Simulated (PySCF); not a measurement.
Species: cis-PdH2(SMe2)2, C₄H₁₄PdS₂ (singlet state).
SMILES: `[H][Pd]([H])(<-[S](C)C)<-[S](C)C`

Computed with PySCF, TDDFT CAM-B3LYP/def2-SVPD, vertical, gas phase, core orbitals frozen in the response, def2 core potentials past Kr. Isolated species at its PBE0-D3(BJ)/def2-SVP geometry, gas phase. Spin–orbit coupling is left out.

Computed states:

```json
{"state": "S1", "E (eV)": "4.21", "f": "0.019"}
{"state": "S2", "E (eV)": "4.80", "f": "0.024"}
{"state": "S3", "E (eV)": "4.91", "f": "0.0009"}
{"state": "S4", "E (eV)": "5.00", "f": "0.092"}
{"state": "S5", "E (eV)": "5.16", "f": "0.040"}
{"state": "S6", "E (eV)": "5.39", "f": "0.0001"}
{"state": "S7", "E (eV)": "5.42", "f": "0.046"}
{"state": "S8", "E (eV)": "5.52", "f": "0.013"}
{"state": "S9", "E (eV)": "5.70", "f": "0.031"}
{"state": "S10", "E (eV)": "5.79", "f": "0.0008"}
```

Broadening: Gaussians 0.25 eV wide at half height, area fixed by f = 4.319×10⁻⁹ ∫ε dν̃. The width is an assumption, not a result. The curve ends short of the highest state used, and states not computed would add to its high-energy end.

Problem. Give the broadened spectrum and its maxima.

Solution. 
| λ (nm) | ε (L mol⁻¹ cm⁻¹) |
| --- | --- |
| 238.9 | 6517 |
| 240.9 | 8041 |
| 242.8 | 9579 |
| 244.8 | 10968 |
| 246.8 | 11720 |
| 248.7 | 11569 |
| 250.7 | 10513 |
| 252.6 | 8964 |
| 254.6 | 7197 |
| 256.6 | 5610 |
| 258.5 | 4364 |
| 260.5 | 3289 |
| 262.4 | 2432 |
| 264.4 | 1674 |
| 266.4 | 1073 |
| 268.3 | 653 |
| 270.3 | 359 |
| 272.2 | 195 |
| 274.2 | 114 |
| 276.1 | 104 |
| 278.1 | 155 |
| 280.1 | 275 |
| 282.0 | 459 |
| 284.0 | 729 |
| 285.9 | 1043 |
| 287.9 | 1399 |
| 289.9 | 1727 |
| 291.8 | 1960 |
| 293.8 | 2078 |
| 295.7 | 2052 |
| 297.7 | 1890 |
| 299.6 | 1641 |
| 301.6 | 1328 |
| 303.6 | 1009 |
| 305.5 | 735 |
| 307.5 | 498 |
| 309.4 | 326 |
| 311.4 | 199 |
| 313.4 | 115 |
| 315.3 | 65 |
| 317.3 | 34 |
| 319.2 | 18 |
| 321.2 | 9 |
| 323.2 | 4 |

Maxima: 294 nm (4.21 eV), ε about 2100, made up of S1 (100%); 247 nm (5.01 eV), ε about 12000, made up of S4 (84%) and S5 (13%) (ε in L mol⁻¹ cm⁻¹; maxima over ε = 5, shares over 10%).

Problem. On this curve, what absorbance would a 10⁻⁴ mol/L sample give at 266 nm over a 1 cm path?

Solution. 266 nm is 4.661 eV, where ε is about 1200 L mol⁻¹ cm⁻¹, so A = ε c l ≈ 0.12 (Beer–Lambert, with the gas-phase spectrum and the assumed width).

Problem. What would ε be at 5.01 eV, the highest of these maxima, with half the width (0.125 eV)?

Solution. About 19300 L mol⁻¹ cm⁻¹ against 11800, a factor of about 1.6; a lone state at its own centre would give exactly 2.

Problem. Coming from long wavelengths, where does ε first pass 100 L mol⁻¹ cm⁻¹?

Solution. At about 314 nm (3.95 eV), 0.26 eV below S1.

The run took 4.2 min wall (with the writing of density and orbital grids) on one thread of an Arm Neoverse N1 (shared host).
